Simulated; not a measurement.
The numbers below are computed, except where a source is named.
Q: Spin polarisation of the 5f4 shell in Np3+. Start: [Rn] 5f(up 2, down 2); electrons of 5f are moved from spin down to spin up, other shells keep equal spins. Level of theory: scalar-relativistic Kohn-Sham, PBE, spin-polarised, spherical densities, point nucleus (a radial shooting solver on a logarithmic mesh with Libxc functionals). Estimate the energy gained and the exchange splitting at a moment of 4 Bohr magnetons.

A: At moment 4 the spin-polarisation energy is -2.289 eV and the 5f exchange splitting 2.293 eV, that is 0.573 eV per Bohr magneton; E = -I m^2/4 would give I = 0.572 eV.

Timing: of two timed runs behind this, the shorter took 0.48 s of wall time and the longer 0.49 s, on one thread (processor not recorded).
